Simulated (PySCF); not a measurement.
The same groups moved round the core (pyridine fluoro). All species are isolated molecules in the gas phase. Strings in code marks are SMILES.

The numbers are results of PBE-D3(BJ)/def2-TZVP // B3LYP-D3(BJ)/def2-SVP (PySCF), not measurements. Excitations are Tamm–Dancoff values on a coarser integration grid. The basis has no diffuse functions, so Rydberg states are missing or too high.

```tsv
species	T1 excitation (TDA) (eV)	dipole moment (D)
`Fc1ccccn1`	4.11	3.04
`Fc1cccnc1`	3.73	1.94
`Fc1ccncc1`	4.06	(withheld)
```

### Question
Complete the blanks.

### Answer

- `Fc1ccncc1`, dipole moment (D): 0.90
